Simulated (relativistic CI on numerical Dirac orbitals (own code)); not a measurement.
Forbidden lines of Sg⁵⁺

These numbers are calculated, not measured: Dirac-Coulomb-Breit CI, orbitals from a KLI potential per configuration, a model potential for QED, valence Slater integrals scaled by 0.85, P86 correlation energy added to each configuration (own radial code, finite nucleus).

Configurations in the expansion (outside the closed core [Xe] 4f14 5d10 6s2): 5f14 6p6 6d, 5f14 6p6 7s, 5f14 6p6 7p, 5f14 6p6 6f, 5f14 6p6 6g, 5f14 6p6 8s, 5f14 6p6 7d, 5f14 6p5 6d2, 5f14 6p6 8p, 5f13 6p6 6d2, 5f13 6p6 6d 7s, 5f14 6p6 7f, 5f14 6p6 8d. Double excitations out of closed p, d and f shells are left out; levels of such configurations are missing from the list, as are those of other unlisted configurations, and high levels can miss mixing partners.

| λ vac (nm) | Lower | Upper | Type | A (s⁻¹) | log gf |
| --- | --- | --- | --- | --- | --- |
| 254.02 | 5f14 6p6 6d 2D_3/2 [1] | 5f14 6p6 7s 2S_1/2 [3] | E2 | 6.82e+01 | -6.88 |
| 267.56 | 5f13 6p6 6d2 4F°_7/2 [10] | 5f13 6p6 6d2 2G°_9/2 [50] | M1 | 1.76e+00 | -7.72 |
| 329.27 | 5f13 6p6 6d2 4F°_7/2 [10] | 5f13 6p6 6d2 2G°_9/2 [38] | M1 | 6.62e+00 | -6.97 |
| 350.54 | 5f13 6p6 6d2 2I°_11/2 [14] | 5f13 6p6 6d2 4I°_9/2 [42] | M1 | 2.41e+02 | -5.35 |
| 356.03 | 5f13 6p6 6d2 2I°_11/2 [14] | 5f13 6p6 6d2 2H°_11/2 [41] | M1 | 1.64e+01 | -6.43 |
| 360.57 | 5f13 6p6 6d2 4H°_9/2 [15] | 5f13 6p6 6d2 4I°_9/2 [42] | M1 | 2.14e+01 | -6.38 |
| 378.75 | 5f13 6p6 6d2 2I°_11/2 [14] | 5f13 6p6 6d2 2G°_9/2 [38] | M1 | 4.36e+01 | -6.03 |
| 385.31 | 5f13 6p6 6d2 4F°_9/2 [16] | 5f13 6p6 6d2 2H°_11/2 [54] | M1 | 1.17e+01 | -6.50 |
| 405.41 | 5f14 6p6 6d 2D_5/2 [2] | 5f14 6p6 7s 2S_1/2 [3] | E2 | 1.15e+01 | -7.25 |
| 406.22 | 5f13 6p6 6d2 4H°_9/2 [15] | 5f13 6p6 6d2 4F°_9/2 [35] | M1 | 3.94e+00 | -7.01 |
| 418.35 | 5f13 6p6 6d2 4F°_9/2 [16] | 5f13 6p6 6d2 2G°_9/2 [50] | M1 | 2.09e+01 | -6.26 |
| 426.78 | 5f13 6p6 6d2 4H°_11/2 [23] | 5f13 6p6 6d2 2I°_13/2 [57] | M1 | 4.55e+01 | -5.76 |
| 440.64 | 5f13 6p6 6d2 4I°_13/2 [20] | 5f13 6p6 6d2 2H°_11/2 [54] | M1 | 2.31e+01 | -6.09 |
| 458.95 | 5f13 6p6 6d2 4F°_7/2 [10] | 5f13 6p6 6d2 2H°_9/2 [26] | M1 | 6.32e+00 | -6.70 |
| 470.69 | 5f13 6p6 6d2 4D°_7/2 [19] | 5f13 6p6 6d2 2G°_9/2 [50] | M1 | 3.85e+00 | -6.89 |
| 476.94 | 5f13 6p6 6d2 4H°_11/2 [23] | 5f13 6p6 6d2 2H°_11/2 [54] | M1 | 8.28e+00 | -6.47 |
| 501.18 | 5f13 6p6 6d2 2K°_15/2 [27] | 5f13 6p6 6d2 2I°_13/2 [57] | M1 | 1.89e+01 | -6.00 |
| 514.86 | 5f13 6p6 6d2 4F°_7/2 [22] | 5f13 6p6 6d2 2G°_9/2 [50] | M1 | 9.30e+00 | -6.43 |
| 528.63 | 5f13 6p6 6d2 4H°_11/2 [23] | 5f13 6p6 6d2 2G°_9/2 [50] | M1 | 1.08e+01 | -6.35 |
| 534.90 | 5f13 6p6 6d2 2I°_11/2 [14] | 5f13 6p6 6d2 4G°_11/2 [29] | M1 | 2.38e+01 | -5.91 |
| 538.11 | 5f13 6p6 6d2 4F°_9/2 [16] | 5f13 6p6 6d2 2H°_11/2 [41] | M1 | 8.48e+00 | -6.36 |
| 552.16 | 5f13 6p6 6d2 4I°_13/2 [20] | 5f13 6p6 6d2 4I°_15/2 [46] | M1 | 6.49e+01 | -5.32 |
| 561.14 | 5f13 6p6 6d2 2I°_11/2 [14] | 5f13 6p6 6d2 2H°_9/2 [26] | M1 | 2.26e+01 | -5.97 |
| 567.01 | 5f13 6p6 6d2 2H°_9/2 [26] | 5f13 6p6 6d2 2H°_11/2 [54] | M1 | 1.70e+01 | -6.01 |
| 587.27 | 5f13 6p6 6d2 4H°_9/2 [15] | 5f13 6p6 6d2 2H°_9/2 [26] | M1 | 4.03e+01 | -5.68 |
| 591.76 | 5f13 6p6 6d2 4F°_9/2 [16] | 5f13 6p6 6d2 2G°_9/2 [38] | M1 | 5.26e+00 | -6.56 |
| 596.57 | 5f13 6p6 6d2 4G°_11/2 [29] | 5f13 6p6 6d2 2H°_11/2 [54] | M1 | 2.73e+01 | -5.76 |
| 636.77 | 5f13 6p6 6d2 2G°_7/2 [24] | 5f13 6p6 6d2 2G°_9/2 [50] | M1 | 1.08e+01 | -6.18 |
| 641.58 | 5f13 6p6 6d2 2H°_9/2 [26] | 5f13 6p6 6d2 2G°_9/2 [50] | M1 | 9.04e+00 | -6.25 |
| 652.55 | 5f13 6p6 6d2 4I°_13/2 [20] | 5f13 6p6 6d2 2H°_11/2 [41] | M1 | 6.99e+00 | -6.27 |
| 679.70 | 5f13 6p6 6d2 4G°_11/2 [29] | 5f13 6p6 6d2 2G°_9/2 [50] | M1 | 1.20e+01 | -6.08 |
| 680.28 | 5f14 6p6 6d 2D_3/2 [1] | 5f14 6p6 6d 2D_5/2 [2] | M1 | 3.40e+01 | -5.85 |
| 690.10 | 5f13 6p6 6d2 2I°_11/2 [14] | 5f13 6p6 6d2 4H°_11/2 [23] | M1 | 6.08e+00 | -6.28 |
| 730.06 | 5f13 6p6 6d2 4H°_9/2 [15] | 5f13 6p6 6d2 4H°_11/2 [23] | M1 | 4.56e+01 | -5.36 |
| 735.46 | 5f13 6p6 6d2 4H°_11/2 [23] | 5f13 6p6 6d2 2H°_11/2 [41] | M1 | 2.78e+00 | -6.57 |
| 742.29 | 5f13 6p6 6d2 4F°_7/2 [10] | 5f13 6p6 6d2 4F°_9/2 [16] | M1 | 2.96e+01 | -5.61 |
| 754.80 | 5f13 6p6 6d2 4D°_7/2 [19] | 5f13 6p6 6d2 4F°_9/2 [35] | M1 | 1.49e+01 | -5.89 |
| 774.91 | 5f13 6p6 6d2 2K°_15/2 [27] | 5f13 6p6 6d2 4I°_15/2 [46] | M1 | 1.63e+01 | -5.63 |
| 783.51 | 5f13 6p6 6d2 2I°_11/2 [14] | 5f13 6p6 6d2 4I°_13/2 [20] | M1 | 4.63e+01 | -5.22 |
| 805.26 | 5f13 6p6 6d2 4F°_7/2 [22] | 5f13 6p6 6d2 2G°_9/2 [38] | M1 | 1.47e+01 | -5.85 |
| 839.47 | 5f13 6p6 6d2 4H°_11/2 [23] | 5f13 6p6 6d2 2G°_9/2 [38] | M1 | 5.22e+00 | -6.26 |
| 927.39 | 5f13 6p6 6d2 4I°_13/2 [20] | 5f13 6p6 6d2 4H°_13/2 [32] | M1 | 2.50e+00 | -6.35 |
| 974.03 | 5f13 6p6 6d2 2H°_9/2 [26] | 5f13 6p6 6d2 2H°_11/2 [41] | M1 | 4.67e+00 | -6.10 |
| 995.33 | 5f13 6p6 6d2 4F°_9/2 [35] | 5f13 6p6 6d2 2H°_11/2 [54] | M1 | 3.03e+00 | -6.27 |
| 1104.3 | 5f13 6p6 6d2 4H°_11/2 [23] | 5f13 6p6 6d2 4H°_13/2 [32] | M1 | 9.63e+00 | -5.61 |

Terms are leading LS components. Brackets give the number of a level in order of energy, since labels repeat. The list gives strong lines, with weight on those to low levels, among the lowest 167 of 183 levels, so that lines to higher ones, which can be the strongest, are missing. Levels whose partners in the same complex of configurations lie outside the list can be far off, and so can their lines. Rates are taken at the computed energies, electric ones in the length gauge.

At this charge configurations can still be misplaced by up to about 7 % of their energy. Levels and lines within the n = 5 or 6 shells can be off by up to 10 % or somewhat more, and those that change n by about 2 %, since core polarisation is missing. Levels that differ in their count of f electrons can be misplaced by several ten thousand cm⁻¹, since the correlation energy of f electrons is missing or only estimated; rates across such gaps can be off by orders of magnitude.

LS names give the leading component of a level, which can be under half, so a name can repeat, a term be missing and a line seem to break the LS rules.

Cost: the calculation behind this took 2.8 s of wall time on one thread of Arm Neoverse N1. The host was shared with other jobs.
